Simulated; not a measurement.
Values are calculated unless marked as measured or tabulated.
Species: Pd II. Configuration: [Kr] 4d7 5d2 (not the ground configuration). Level of theory: Dirac Kohn-Sham, PBE, spin-unpolarised, spherical densities, point nucleus; open shells are shared between the two j in proportion to 2j + 1 (a radial shooting solver on a logarithmic mesh with Libxc functionals).

Radial electron density D(r) = 4 pi r^2 rho(r):

| r (bohr) | D(r) (e/bohr) |
|---|---|
| 0.002004 | 3.916 |
| 0.002333 | 5.059 |
| 0.002716 | 6.502 |
| 0.003162 | 8.310 |
| 0.003681 | 10.55 |
| 0.004285 | 13.29 |
| 0.004989 | 16.58 |
| 0.005808 | 20.48 |
| 0.006761 | 24.98 |
| 0.007871 | 30.05 |
| 0.009163 | 35.55 |
| 0.01067 | 41.28 |
| 0.01242 | 46.90 |
| 0.01446 | 51.98 |
| 0.01683 | 56.03 |
| 0.01959 | 58.60 |
| 0.02281 | 59.34 |
| 0.02655 | 58.27 |
| 0.03091 | 55.81 |
| 0.03599 | 52.92 |
| 0.0419 | 50.95 |
| 0.04877 | 51.23 |
| 0.05678 | 54.56 |
| 0.0661 | 60.61 |
| 0.07695 | 67.62 |
| 0.08958 | 72.80 |
| 0.1043 | 73.51 |
| 0.1214 | 68.77 |
| 0.1425 | 59.85 |
| 0.1659 | 51.93 |
| 0.1931 | 48.72 |
| 0.2248 | 51.33 |
| 0.2617 | 56.57 |
| 0.3047 | 58.75 |
| 0.3547 | 53.75 |
| 0.4129 | 42.16 |
| 0.4807 | 28.86 |
| 0.5596 | 19.28 |
| 0.6514 | 15.66 |
| 0.7584 | 16.12 |
| 0.8829 | 17.02 |
| 1.028 | 15.90 |
| 1.197 | 12.68 |
| 1.393 | 8.696 |
| 1.622 | 5.211 |
| 1.888 | 2.786 |
| 2.198 | 1.383 |
| 2.559 | 0.7168 |
| 2.979 | 0.4923 |
| 3.467 | 0.4840 |
| 4.037 | 0.5206 |
| 4.699 | 0.5026 |
| 5.471 | 0.4024 |
| 6.369 | 0.2569 |
| 7.414 | 0.1294 |
| 8.632 | 0.05104 |
| 10.05 | 0.01519 |
| 11.7 | 0.003239 |
| 13.62 | 0.0004738 |

D(r) has 5 maxima, at r = 0.0224, 0.0986, 0.297, 0.890, 4.20 bohr, and minima at 0.0447, 0.193, 0.678, 3.23 bohr, inside which lie 2.05, 11.12, 29.05, 43.25 electrons.

Run time: the run behind this took 0.22 s on one thread of Arm Neoverse N1. The host was shared, so the time is rough.
